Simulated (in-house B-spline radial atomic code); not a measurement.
Ionising No5+ with different functionals

Computed with a radial B-spline atomic code at the basis-set limit: scalar-relativistic (spin-free X2C) Hamiltonian, Fermi nucleus of rms radius 5.89892 fm, spin-polarised at highest spin, spherical fractional occupations for the functionals, and exact exchange of hybrids averaged over the configuration. The ionisation energy is the difference of two self-consistent energies, [Rn] 5f11 → [Rn] 5f10, without Breit or QED terms; ε is the level of the shell that loses the electron (its least bound occupied spin orbital). There is no spin-orbit coupling in this Hamiltonian.

```
   method                    rung  ΔSCF (eV)  -ε(5f) (eV)
     PBE0           global hybrid      80.25        73.84
    B3LYP           global hybrid      80.29        73.25
    TPSSh           global hybrid      80.33        72.07
BHandHLYP           global hybrid      79.55        76.26
  r2SCAN0           global hybrid      80.07        73.72
    B97-1           global hybrid      80.31        73.39
    HSE06  range-separated hybrid      80.19        73.37
    wB97X  range-separated hybrid      80.11        76.19
CAM-B3LYP  range-separated hybrid      80.18        75.19
  LC-wPBE  range-separated hybrid      80.40        76.40
```

**Question.** Among the functionals, which spreads more, the ΔSCF values or the orbital energies?

**Answer.** The orbital energies: ΔSCF values span about 0.85 eV and the orbital energies 4.33 eV; here energy differences depend much less on the functional than eigenvalues do.

**Question.** How do they compare with the NIST value?

**Answer.** NIST lists 74 eV ± 2 (tabulated theory, ground level to ground level). Errors run from +5.55 to +6.40 eV. The correlated functionals all miss on the same side by more than they spread, so the cause is common to them (spin-orbit coupling, Breit-QED terms, multiplet and fine-structure energies, or a listed next ion that isn't the cheapest removal here) and closeness doesn't rank the functionals.

Timing: 10 timed runs behind this took 1.2 to 8.2 s of wall time each (median 1.6 s), on one thread (processor not recorded).
